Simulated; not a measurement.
All-electron atom: the dubnium ion Db3+ in [Rn] 5f14 6d2. Method: non-relativistic Kohn-Sham, PBE, spin-polarised, spherical densities, point nucleus; open shells are filled with parallel spins first (spin-orbit coupling, left out, can overturn this in heavy ions); relativity is left out, which matters for an element this heavy; computed with a radial shooting solver on a logarithmic mesh with Libxc functionals.

Normalised radial functions P(r) = r R(r), r in bohr:

```
   r/bohr * 5f down, o 6d down (the largest magnitude, 1.2, reaches the edge; | marks zero, & curves that meet)
  0.00105                             &
 0.001232                             &
 0.001446                             &
 0.001683                             &
 0.001975                             &
 0.002318                             &
 0.002698                             &
 0.003166                             &
 0.003716                             &
 0.004326                             &
 0.005076                             &
 0.005957                             &
 0.006935                             &
 0.008138                             &
  0.00955                             &
  0.01112                             &
  0.01305                             &
  0.01531                             &
  0.01782                             &
  0.02092                             *o
  0.02455                             *o
  0.02858                             *o
  0.03353                             * o
  0.03935                             |*o
  0.04581                             |* o
  0.05376                             | *o
  0.06309                             |  *o
  0.07345                             |   &
  0.08619                             |   o *
   0.1011                             |  o    *
   0.1177                             | o       *
   0.1382                             o            *
   0.1622                          o  |             *
   0.1888                        o    |              *
   0.2215                       o     |             *
     0.26                        o    |         *
   0.3026                          o  |   *
   0.3552                          *  |o
   0.4168                 *           |    o
   0.4852          *                  |       o
   0.5694    *                        |       o
   0.6682  *                          |     o
   0.7779   *                         | o
   0.9128      *                  o   |
    1.071          *        o         |
    1.247               &             |
    1.463            o      *         |
    1.717           o           *     |
    1.999            o            *   |
    2.346               o           * |
    2.753                  o         *|
    3.205                     o       *
    3.761                        o    *
    4.414                          o  *
    5.139                            o*
     6.03                             &
    7.077                             &
    8.238                             &
    9.668                             &
```

5f down: eigenvalue -62.389 eV, 1 radial node at r = 0.332 bohr, <r> = 0.843 bohr, 90 % of the charge inside 1.29 bohr. 6d down (empty): eigenvalue -27.907 eV, 3 radial nodes at r = 0.133, 0.340, 0.820 bohr, <r> = 2.00 bohr, 90 % of the charge inside 2.97 bohr.

Cost: the run behind this took 0.43 s of wall time on one thread of Intel Xeon Platinum 8259CL. The host was shared with other jobs, which can slow a run.
